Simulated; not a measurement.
The same ligand exchange along the group O, S, Se.

Computed with an electronic-structure code on PBE0-D4/def2-TZVP structures; ΔE is electronic, products minus reactants. CBS: MP2 limit from def2 TZ/QZ plus the TZ coupled-cluster correction, frozen cores. This one scheme is used for every species. Functionals use def2-TZVPP. For Se outer-core shells are correlated without core-valence functions, which leaves a few kJ/mol of doubt a bond. Scalar relativity is left out up to krypton. One conformer a species, not always the lowest.

```csv
reaction,CCSD(T)/CBS(def2) (kJ/mol)
`NBO` + `CBN` → `CBNBN` + H₂O,36
`NBS` + `CBN` → `CBNBN` + H₂S,?
`NB[SeH]` + `CBN` → `CBNBN` + H₂Se,-14
```

(1) Fill in the missing values. (Estimate.)

Largest T1 diagnostic: 0.012, for `NBS`.

Results:

(1) The calculation gave: `NBS` + `CBN` → `CBNBN` + H₂S: -10.8 kJ/mol.

Wall times of runs on species here: PBE0-D4/def2-TZVP vibrational analysis (8 runs), 0.8 to 87 s each. They ran on 2 to 4 threads of AMD EPYC 7R13 or Arm Neoverse V1 (where recorded). Some shared hosts; development build.
